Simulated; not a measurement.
`CC(F)BF` + dimethylamine → `CN(C)BF` + `CCF`  (ligand exchange at a B–C bond)

Program: an electronic-structure code. Geometries: PBE0-D4/def2-TZVP. ΔE: electronic, gas phase. CCSD(T)/CBS is the MP2 limit (def2-TZVPP, def2-QZVPP) plus CCSD(T) − MP2 in def2-TZVPP, frozen cores. DFT in def2-TZVPP. Each species was taken in one conformer, which may not be the lowest.

`CC(F)BF`:

```xyz
10

C    -0.007   -0.001   -1.185
C    -0.039   -0.549    0.230
F     1.007   -1.459    0.393
B     0.037    0.575    1.327
F    -0.938    1.469    1.358
H    -0.075   -0.816   -1.907
H     0.918    0.548   -1.372
H    -0.849    0.676   -1.343
H    -0.973   -1.115    0.370
H     0.921    0.674    2.128
```

`CNC`:

Cartesian coordinates in Å:
```
C -0.091 -1.048 0.594
N -0.286 -0.256 -0.598
C 0.018 1.142 -0.396
H -0.278 -2.102 0.377
H -0.808 -0.737 1.360
H 0.918 -0.959 1.033
H 0.279 -0.625 -1.351
H -0.693 1.570 0.317
H -0.089 1.687 -1.336
H 1.032 1.328 -0.001
```

`CN(C)BF`:

Cartesian coordinates in Å:
```
C -0.882 -0.840 -0.613
N 0.047 0.133 -0.095
C 0.511 -0.136 1.246
B 0.453 1.237 -0.837
F 1.320 2.115 -0.311
H -1.779 -0.900 0.014
H -1.183 -0.565 -1.623
H -0.429 -1.838 -0.644
H -0.329 -0.164 1.950
H 1.020 -1.105 1.295
H 1.206 0.639 1.563
H 0.046 1.425 -1.946
```

`CCF`:

```xyz
8

C    -0.608    0.470    0.036
C     0.544   -0.488   -0.082
F     1.582   -0.089    0.745
H    -1.424    0.152   -0.618
H    -0.306    1.477   -0.258
H    -0.981    0.503    1.061
H     0.935   -0.525   -1.103
H     0.258   -1.501    0.219
```

Q: Is it downhill or uphill in electronic energy at CCSD(T)/CBS, and by how much? (An estimate is asked.)

A: the program gave: Downhill: ΔE = -155.9 kJ/mol.

Q: What do these levels give: PBE-D4, r2SCAN-D4, ωB97X-V, HF/def2-TZVPP, CCSD(T)/def2-TZVPP, MP2/def2-QZVPP? (An estimate is asked.)

A: The calculation gave: PBE-D4 -153.9, r2SCAN-D4 -156.9, ωB97X-V -151.6, HF/def2-TZVPP -151.9, CCSD(T)/def2-TZVPP -156.9, MP2/def2-QZVPP -160.3 kJ/mol.

Largest T1 diagnostic among the species: 0.012.

In def2-TZVPP, CCSD(T) changes the Hartree–Fock value by −5.0 kJ/mol (the triples alone add −1.2 kJ/mol) and MP2 changes it by −8.8 kJ/mol.

Wall times of runs on species here (8 to 12 atoms): PBE-D4/def2-TZVPP single point (4 runs), 1.4 to 1.8 s each; PBE0-D4/def2-TZVPP single point (4 runs), 1.5 to 1.8 s each; wB97X-V/def2-TZVPP single point (4 runs), 3.6 to 4.9 s each; PBE0-D4/def2-TZVP relaxation (4 runs), 9.5 to 26 s each; CCSD(T)/def2-TZVPP single point (4 runs), 9.5 to 90 s each; PBE0-D4/def2-TZVP vibrational analysis (3 runs), 30 to 86 s each. They ran on 2 to 4 threads of Arm Neoverse V2 or Intel Xeon 6975P-C (where recorded). Some hosts were shared, so the times are rough. The program was a development build.
